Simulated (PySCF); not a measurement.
Spectroscopy problems

Theoretical values (PySCF 2.14.0 with density-fitted response routines): couplings computed with B3LYP/pcJ-1 (spin–dipole term left out of most H,H and C,H couplings), NMR shieldings at PBE0/pcSseg-1/GIAO, structure optimised with PBE0-D3(BJ)/def2-SVP. No solvent model, equivalent nuclei averaged, non-relativistic, single conformer.

Shifts are taken against calculated references (same method and geometry level): TMS for $^{1}$H (31.27 ppm), $^{13}$C (184.41 ppm). Multiplet labels drop J under 1 Hz and among equivalent protons, and merge close values. Unscaled 3J(H,H) run several per cent high. Where no couplings were computed, multiplicities follow the n + 1 count of equivalent neighbours, and m marks all less simple cases (inequivalent or close neighbours, rings, F or P nearby). Carbons bonded to boron are broad in practice. Shifts are as computed. Against solution values, carbons near 30 ppm lie about +2 ppm off and those near 130 ppm about +5 ppm. Of 1211 compounds with measured shifts, 218 miss one by over three times the rms of a fit or turn the order of signals round; such compounds aren't used in these exercises.

Problem. C₇H₁₀O₂S. $^{1}$H NMR (600 MHz, computed): δ 6.56 (m, 1H), 6.51 (m, 1H), 6.09 (d, 1H), 2.63 (t, 2H), 1.84 (m, 2H), 1.00 (t, 3H). $^{13}$C{$^{1}$H} NMR (computed): δ 159.1 (C), 140.7 (CH), 134.6 (CH), 126.1 (CH), 31.5 (CH2), 20.8 (CH2), 14.3 (CH3). Identify the compound.

Solution. SMILES CCCC1=CC=CS1(=O)=O. The formula gives 3 degrees of unsaturation. 7 carbon signals for 7 carbons: no two carbons are equivalent. Carbon types of the structure: 1 × C, 3 × CH, 2 × CH2, 1 × CH3, which accounts for all hydrogens. δC 159.1: fully substituted alkene carbon; as expected for a trigonal carbon in a double bond. δC 140.7, 134.6, 126.1: alkene CH; an sp2 carbon of a C=C bond. δC 14.3: methyl carbon; saturated and bonded to C and H only. δH 2.63: hydrogen on an allylic sp3 CH2; allylic position.

This is the structure that produced the data.

Problem. C₂H₄BFO₂. $^{1}$H NMR (600 MHz, computed): δ 4.21 (s, 4H). $^{13}$C{$^{1}$H} NMR (computed): δ 66.8 (CH2). Give a structure.

Solution. `FB1OCCO1`. 1 carbon signal for 2 carbons: some carbons are equivalent by symmetry or fast rotation. Carbon types of the structure: 2 × CH2, which accounts for all hydrogens. δC 66.8: sp3 CH2 bonded to O; pulled downfield by the heteroatom. δH 4.21: hydrogen on an sp3 CH2 bonded to O; its carbon carries O, an electronegative neighbour.

The shifts were computed for this structure.

Wall time of the runs: B3LYP/pcJ-1 indirect spin-spin coupling (10 atoms), 20 s; PBE0/pcSseg-1 NMR shielding (2 runs, 10 to 20 atoms), 8.2 to 45 s each. They ran on one thread (processor not recorded). The times give a sense of scale, and aren't a controlled comparison.
